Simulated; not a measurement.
Reaction (ligand exchange at the Si–C bond): `[SiH3][C@H]1O[C@@H]1I` + `[OH][In]([F])[F]` → `[F][In]([F])[O][SiH3]` + `IC1CO1`

Gas-phase electronic energies from the program, PBE0-D4/def2-TZVP geometries. CCSD(T)/CBS adds triple-zeta CCSD(T) − MP2 to the extrapolated MP2 energy (def2 sets, frozen cores). DFT in def2-TZVPP. Elements past krypton have def2 core potentials. For I, In outer-core shells are correlated without core-valence functions, which leaves a few kJ/mol of doubt a bond. One conformer a species, not always the lowest.

`[SiH3][C@H]1O[C@@H]1I`:

```xyz
10

Si    0.930   -1.181    0.345
C    -0.533   -0.002    0.283
O    -0.300    1.324    0.826
C    -0.506    1.212   -0.532
I    -2.306    2.014   -1.327
H     1.154   -1.631    1.742
H     2.126   -0.461   -0.159
H     0.635   -2.357   -0.513
H    -1.528   -0.381    0.515
H     0.328    1.463   -1.181
```

`[OH][In]([F])[F]`:

```xyz
5

O    -0.048    0.712    1.349
In    0.155   -0.365   -0.269
F     1.188   -1.984   -0.340
F    -0.694    0.153   -1.929
H    -0.600    1.484    1.189
```

`[F][In]([F])[O][SiH3]`:

```xyz
8

F    -0.396   -1.487    2.424
In   -0.823    0.214    1.622
F    -1.863    1.432    2.682
O    -0.236    0.679   -0.170
Si    0.631   -0.048   -1.361
H     0.035   -1.363   -1.726
H     2.037   -0.275   -0.928
H     0.615    0.848   -2.543
```

`IC1CO1`:

Z-matrix (Å, degrees):
```
C
C 1 1.453
O 1 1.384 2 60.5
I 1 2.125 2 120.5 3 106.8
H 1 1.085 2 122.6 3 -104.9
H 2 1.086 1 119.8 3 102.3
H 2 1.085 1 118.8 3 -102.8
```

CCSD(T)/CBS gives -1.09 eV.

Problem. Another level gave -1.15 eV. Which?
A. CCSD/def2-TZVPP
B. PBE/def2-TZVPP
C. r2SCAN/def2-TZVPP
D. PBE0/def2-TZVPP

Solution. A. CCSD/def2-TZVPP -1.15, r2SCAN -1.06, PBE -0.91, PBE0 -1.02 eV.

Largest T1 diagnostic among the species: 0.018.

From PBE to PBE0 (25 % exact exchange), in def2-TZVPP and without D4, ΔE moves by −0.10 eV. In def2-TZVPP, CCSD(T) changes the Hartree–Fock value by +0.30 eV (the triples alone add +0.05 eV) and MP2 changes it by +0.29 eV.

CCSD(T)/CBS has its own doubt, a few kJ/mol and more with outer-core shells, so smaller differences from it don't rank the levels.

Wall-clock times of runs on species here (5 to 10 atoms): PBE0-D4/def2-TZVPP single point (4 runs), 1.2 to 3.6 s each; PBE0-D4/def2-TZVP relaxation (4 runs), 9.5 to 42 s each; PBE0-D4/def2-TZVP vibrational analysis (3 runs), 32 s to 2 min each; CCSD(T)/def2-TZVPP single point (4 runs), 34 s to 4.6 min each. They ran on 2 to 4 threads of Arm Neoverse V1 or Arm Neoverse V2. The hosts were shared, so the times are rough. The program was a development build.
